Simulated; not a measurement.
The gradient vanishes at this geometry of BH2.

```xyz
3

B      0.0411     0.3348     0.0559
H     -1.0787    -0.0554     0.0798
H      1.0374    -0.2795    -0.1356
```
Charge 0, spin multiplicity 2.

### Question
A frequency calculation with frozen-core MP2/def2-TZVP, unrestricted follows. What does it show?

### Answer
Minimum. Harmonic wavenumbers (cm⁻¹): 1036, 2649, 2817. At this point <S²> of the reference = 0.75.
